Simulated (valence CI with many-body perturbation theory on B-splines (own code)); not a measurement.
The numbers below are computed, except where a source is named.
# Mc CIX: what the settings do

Method: valence CI with perturbative core correlation (CI+MBPT): five valence electrons over a frozen Dirac-Fock core [He], a basis of 6 s, 6 p, 5 d, 3 f, 1 g functions for each j, with the one-electron correlation potential Σ1, the two-electron term Σ2, the three-electron term Σ3, Breit, model QED; selected CI, second order for the rest, scaled by the run's own slope (own B-spline code, finite nucleus).

The last digits are not significant, and no measured levels were compared; by estimate large intervals hold to a few tenths of a per cent, small ones and those within an open d or f shell to about a per cent. Among the levels kept, up to 2500 cm⁻¹ of a level comes from second order outside the variational space, and about a tenth of that is noise between levels of different J, which matters for small intervals. The start configuration was taken from a lighter ion of the sequence.

The reference run has the lowest level (2s^2 2p1/2^2 2p3/2) J=3/2 and an ionisation energy of 42993.0 eV. Its largest variational space holds 9999 state functions.

Levels are named by their leading jj configuration (3d3/2^4 stands for four electrons in 3d with j = 3/2), which in mixed levels can hold well under half, so a name can repeat and another be missing.

Changed runs:
A. box radius (bohr) 0.53549 → 0.82
B. hole-hole ladder in Σ2 on → off; core polarisation of operators on → off
C. factor on the speed of light 1 → 100; QED terms on → off
D. Davidson iteration limit 60 → 2 (bad on purpose)

Excitation energies of the reference run in eV, and shifts in cm⁻¹:

| Level | Reference | A | B | D |
| --- | --- | --- | --- | --- |
| (2s^2 2p1/2 2p3/2^2) J=3/2 | 12978 | -20 | -58 | +0.1 |
| (2s^2 2p1/2 2p3/2^2) J=5/2 | 12987 | -20 | -58 | 0 |
| (2s^2 2p1/2 2p3/2^2) J=1/2 | 13109 | -20 | -5.5 | 0 |
| (2s 2p1/2^2 2p3/2^2) J=5/2 | 13564 | -42 | -664 | +0.1 |
| (2s 2p1/2^2 2p3/2^2) J=1/2 | 13777 | -43 | -610 | +0.1 |
| (2s 2p1/2^2 2p3/2^2) J=3/2 | 13781 | -43 | -664 | +0.1 |
| (2s^2 2p1/2^2 3s) J=1/2 | 19762 | +12 | +167 | 0 |
| (2s^2 2p1/2^2 3p1/2) J=1/2 | 19942 | +4.8 | +18 | +0.1 |
| (2s^2 2p1/2^2 3p3/2) J=3/2 | 23773 | -1.3 | +3.9 | +0.1 |
| (2s^2 2p1/2^2 3d3/2) J=3/2 | 23922 | -1.8 | +4.0 | +0.3 |
| (2s^2 2p1/2^2 3d5/2) J=5/2 | 24659 | -1.8 | +4.4 | +0.1 |
| (2s^2 2p3/2^3) J=3/2 | 26186 | -40 | -68 | 0 |
| Ionisation energy (eV) | 42993.0 | -0.0003 | +0.0006 | 0 |

Run C ends with another lowest level, (2s^2 2p1/2 2p3/2^2) J=3/2, and an ionisation energy of 41611.2 eV.

Run D: The Davidson iterations stopped at their limit.

Cost: 5 timed runs behind this (1 unconverged or failed) lasted 12 to 40 s of wall time each (median 14 s), on one thread of Arm Neoverse N1. The hosts were shared, so the times are rough.
